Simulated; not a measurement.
Reaction (substitution at a C–C bond): `C=CCB(C)F` + orthosilicic acid → `C=CO[Si](O)(O)O` + `CB(C)F`

Program: an electronic-structure code. Geometries: PBE0-D4/def2-TZVP. ΔE: electronic, gas phase. CCSD(T)/CBS adds triple-zeta CCSD(T) − MP2 to the extrapolated MP2 energy (def2 sets, frozen cores). This one scheme is used for every species. Each species was taken in one conformer, which may not be the lowest.

`C=CCB(C)F`:

```xyz
14

C     0.138   -1.551    1.622
C     0.894   -1.003    0.679
C     0.436   -0.661   -0.707
B     0.281    0.906   -0.756
C    -1.079    1.661   -0.646
F     1.406    1.618   -0.869
H     0.526   -1.744    2.615
H    -0.892   -1.837    1.429
H     1.920   -0.732    0.920
H    -0.508   -1.165   -0.926
H     1.187   -0.984   -1.436
H    -1.612    1.564   -1.600
H    -1.727    1.202    0.106
H    -0.970    2.725   -0.431
```

`O[Si](O)(O)O`:

Cartesian coordinates in Å:
```
O -1.588 0.145 -0.342
Si 0.000 0.000 0.000
O 0.309 -1.599 0.081
O 0.481 0.634 1.423
O 0.798 0.820 -1.162
H -2.174 -0.496 0.062
H 1.107 -1.859 0.543
H 0.635 1.580 1.442
H 0.432 0.775 -2.047
```

`C=CO[Si](O)(O)O`:

```xyz
13

C    -0.294    0.585   -2.051
C    -0.744    1.224   -0.982
O    -0.493    0.913    0.314
Si    0.208   -0.426    0.948
O     1.725   -0.722    0.438
O     0.281   -0.156    2.552
O    -0.711   -1.688    0.498
H     0.342   -0.289   -1.986
H    -0.571    0.946   -3.033
H    -1.377    2.102   -1.062
H     2.428   -0.203    0.830
H    -0.470    0.275    2.961
H    -0.324   -2.561    0.572
```

`CB(C)F`:

Cartesian coordinates in Å:
```
C 0.994 0.967 0.169
B -0.265 0.252 -0.418
C -0.834 -1.115 0.081
F -0.905 0.854 -1.426
H 1.737 0.265 0.554
H 0.669 1.569 1.028
H 1.466 1.650 -0.539
H -0.333 -1.914 -0.482
H -1.905 -1.223 -0.103
H -0.622 -1.305 1.136
```

```tsv
species	HF/CBS(def2) energy (Eh)
`C=CCB(C)F`	-280.43551
`O[Si](O)(O)O`	-591.13401
`C=CO[Si](O)(O)O`	-668.03156
`CB(C)F`	-203.52859
```

(1) Work out ΔE.

Largest T1 diagnostic among the species: 0.012.

Answers

(1) ΔE = (-668.03156) + (-203.52859) − (-280.43551) − (-591.13401) = 0.00937 Eh = +0.25 eV. CCSD(T)/CBS gives +0.35 eV.

In def2-TZVPP, CCSD(T) changes the Hartree–Fock value by +0.08 eV (the triples alone add −0.00 eV) and MP2 changes it by +0.13 eV.

Wall times of runs on species here (9 to 14 atoms): PBE0-D4/def2-TZVPP single point (4 runs), 1.4 to 5 s each on 2 to 4 threads, plus one NVIDIA H100 GPU for one of the runs; CCSD(T)/def2-TZVPP single point (4 runs), 8.5 s to 7.2 min each on 2 to 4 threads, plus one NVIDIA H100 GPU for 2 of the runs; PBE0-D4/def2-TZVP relaxation (4 runs), 30 to 44 s each on 2 to 4 threads, plus one NVIDIA H100 GPU for one of the runs; PBE0-D4/def2-TZVP vibrational analysis (3 runs), 57 s to 4.1 min each on 2 to 4 threads. They ran on various AMD EPYC, Arm Neoverse and Intel Xeon processors (where recorded). Some hosts and some GPUs were shared, and the program was a development build.
